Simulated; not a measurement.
A nudged elastic band was laid between two geometries of CH6BFO (10 atoms, charge 0, multiplicity 1).

All numbers below come from RKS PBE0-D4/6-31G* in the program.

- movable images: 5
- climbing image: yes
- spring: 5.0 eV/Å²
- optimiser: quadratic models (default)
- start path: through a guess of the saddle point
- force threshold: 0.2 eV/Å
- iteration limit: 60
- end points: relaxed

Initial state:

```xyz
10
Properties=species:S:1:pos:R:3
B 0.075 -0.007 0.145
F 0.139 -0.663 1.357
C 1.395 -0.013 -0.734
H 1.531 -1.008 -1.177
H 1.351 0.700 -1.566
H 2.307 0.191 -0.153
H -1.007 -0.056 -0.392
O 0.010 1.678 0.735
H 0.881 1.842 1.129
H -0.608 1.632 1.483
```

Final state:

```xyz
10
Properties=species:S:1:pos:R:3
B 0.157 0.620 -0.290
F -0.652 -0.391 2.343
C 1.493 0.113 -0.925
H 1.581 -0.969 -0.759
H 1.476 0.244 -2.014
H 2.403 0.587 -0.537
H -0.920 0.240 -0.648
O 0.119 1.552 0.718
H 1.008 1.835 0.978
H -0.588 0.467 1.962
```

Problem. Which bonds break or form, and what moves?

Solution. Bonds broken: B1–F2, O8–H10. Bonds formed: F2–H10. CH6BFO becomes CH5BO + FH.

Problem. What energy profile does the band end with?

Solution. The forces met the threshold. The highest image is number 3 of 0 to 6, 0.81 eV above the first end and 0.42 eV above the last; the last end lies 0.39 eV above the first. The threshold of 0.2 eV/Å is loose, so the images may lie well off the minimum-energy path. The order of the point at the top wasn't checked. The orbitals stay closed-shell, which can raise the energy where a bond breaks towards radicals; this wasn't checked here.

```json
{"image": "0", "path coordinate (Å)": "0.00", "energy (eV)": "0.00", "B1–F2 (Å)": "1.38", "O8–H10 (Å)": "0.97", "F2–H10 (Å)": "2.42"}
{"image": "1", "path coordinate (Å)": "0.55", "energy (eV)": "0.01", "B1–F2 (Å)": "1.38", "O8–H10 (Å)": "0.97", "F2–H10 (Å)": "2.19"}
{"image": "2", "path coordinate (Å)": "1.09", "energy (eV)": "0.16", "B1–F2 (Å)": "1.43", "O8–H10 (Å)": "0.99", "F2–H10 (Å)": "1.69"}
{"image": "3", "path coordinate (Å)": "1.64", "energy (eV)": "0.81", "B1–F2 (Å)": "1.71", "O8–H10 (Å)": "1.32", "F2–H10 (Å)": "1.09"}
{"image": "4", "path coordinate (Å)": "2.26", "energy (eV)": "0.46", "B1–F2 (Å)": "2.34", "O8–H10 (Å)": "1.77", "F2–H10 (Å)": "0.95"}
{"image": "5", "path coordinate (Å)": "2.88", "energy (eV)": "0.40", "B1–F2 (Å)": "2.74", "O8–H10 (Å)": "1.83", "F2–H10 (Å)": "0.94"}
{"image": "6", "path coordinate (Å)": "3.50", "energy (eV)": "0.39", "B1–F2 (Å)": "2.93", "O8–H10 (Å)": "1.80", "F2–H10 (Å)": "0.94"}
```

Problem. What is the geometry of the highest image?

Solution. 
```xyz
10
Properties=species:S:1:pos:R:3:forces:R:3
B 0.010 0.338 0.006 -0.17 0.13 -0.14
F -0.048 -0.401 1.547 0.08 0.09 -0.07
C 1.379 0.035 -0.703 0.05 -0.10 0.05
H 1.474 -1.029 -0.948 0.02 0.01 -0.01
H 1.439 0.581 -1.654 -0.03 0.00 0.03
H 2.255 0.313 -0.103 0.03 -0.01 0.01
H -1.039 0.070 -0.500 -0.01 -0.11 0.03
O -0.084 1.636 0.751 -0.07 -0.03 0.11
H 0.778 2.067 0.771 0.19 0.13 -0.02
H -0.090 0.687 1.661 -0.10 -0.11 0.01
```

Time of the run: 2.3 min on 1 thread of Arm Neoverse V1 (shared host), peak memory 0.14 GiB.
